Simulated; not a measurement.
Ce II, configuration [Xe] 4f1 5d2 (the NIST ground configuration). Method: scalar-relativistic Kohn-Sham, LDA (Slater exchange, Perdew-Wang correlation), spin-polarised, spherical densities, finite nucleus; open shells are filled with parallel spins first (spin-orbit coupling, left out, can overturn this in heavy ions); Fermi nuclear charge, rms radius 4.8771 fm; computed with a radial shooting solver on a logarithmic mesh with Libxc functionals.

Radial electron density D(r) = 4 pi r^2 rho(r):

r (bohr),D(r) (e/bohr),spin D(r)
0.003302,18.42,-0.000113
0.004439,27.59,-0.000168
0.005969,39.50,-0.000240
0.008089,53.64,-0.000328
0.01088,66.69,-0.000423
0.01462,75.04,-0.000534
0.01966,75.44,-0.000710
0.02643,69.73,-0.00104
0.03554,67.42,-0.00139
0.04778,78.37,-0.000530
0.06475,96.50,0.00551
0.08705,97.31,0.0220
0.117,79.18,0.0487
0.1574,75.40,0.0736
0.2116,86.39,0.0989
0.2844,66.71,0.200
0.3824,34.60,0.491
0.5183,34.52,0.890
0.6968,32.87,0.995
0.9369,16.82,0.781
1.26,9.370,0.713
1.693,7.029,0.892
2.277,3.522,0.918
3.061,1.155,0.629
4.149,0.3050,0.263
5.578,0.06306,0.0618
7.499,0.006587,0.00658
10.08,0.0002467,0.000247

D(r) has 4 maxima, at r = 0.0172, 0.0760, 0.213, 0.594 bohr, and minima at 0.0331, 0.141, 0.435 bohr, inside which lie 1.96, 11.15, 29.00 electrons.

The run behind this took 0.22 s of wall time on one thread (processor not recorded).
